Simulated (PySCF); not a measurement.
Electron correlation in At+ (astatine, charge +1)

[Xe] 4f14 5d10 6s2 6p4, high-spin 3P determinant. Computed with PySCF 2.14 in aug-cc-pVDZ-PP with ECP60MDF, with scalar relativity through the core potential. Frozen: 5s2 5p6 5d10; 6 electrons correlated.

| level | correlation energy (mhartree) |
| --- | --- |
| CCSD | -62.15 |
| (T) | -0.67 |
| CCSD(T) | -62.82 |
| CCSDT | -62.96 |

Diagnostics: T1 = 0.0066, D1 = 0.0158, largest double amplitude 0.036.

Spin-orbit coupling is strong in this species (close to jj coupling), so the high-spin LS determinant is a model state, not a physical level.

Cost of the coupled-cluster step: of the order of 0.2 core-seconds, for 6 correlated electrons.

Iterations:

```
CC2 = 0
CCSD nocc = (np.int64(4), np.int64(2)), nmo = (23, 23)
frozen orbitals [[0, 1, 2, 3, 4, 5, 6, 7, 8], [0, 1, 2, 3, 4, 5, 6, 7, 8]]
max_cycle = 100
direct = 0
conv_tol = 1e-08
conv_tol_normt = 1e-06
diis_space = 8
diis_start_cycle = 0
Init t2, MP2 energy = -0.0513286908789198
Init E_corr(UCCSD) = -0.0513286908823948
cycle = 1  E_corr(UCCSD) = -0.0597328603530152  dE = -0.00840416947  norm(t1,t2) = 0.0329982
cycle = 2  E_corr(UCCSD) = -0.0614826146795781  dE = -0.00174975433  norm(t1,t2) = 0.00972737
cycle = 3  E_corr(UCCSD) = -0.0621659595300013  dE = -0.00068334485  norm(t1,t2) = 0.00350948
cycle = 4  E_corr(UCCSD) = -0.0621495335043814  dE = 1.64260256e-05  norm(t1,t2) = 0.000494549
cycle = 5  E_corr(UCCSD) = -0.0621521459452769  dE = -2.6124409e-06  norm(t1,t2) = 0.000136949
cycle = 6  E_corr(UCCSD) = -0.0621517208335489  dE = 4.25111728e-07  norm(t1,t2) = 2.94209e-05
cycle = 7  E_corr(UCCSD) = -0.0621517391145042  dE = -1.82809553e-08  norm(t1,t2) = 5.01742e-06
cycle = 8  E_corr(UCCSD) = -0.0621517584250508  dE = -1.93105466e-08  norm(t1,t2) = 1.14239e-06
cycle = 9  E_corr(UCCSD) = -0.0621517516332407  dE = 6.79181014e-09  norm(t1,t2) = 1.442e-07
UCCSD converged
E(UCCSD) = -261.0847135465343  E_corr = -0.06215175163324069
UCCSD(T) correction = -0.000672756697633592
```

Spin-orbit coupling is strong in this species, so the high-spin LS determinant is a model state.
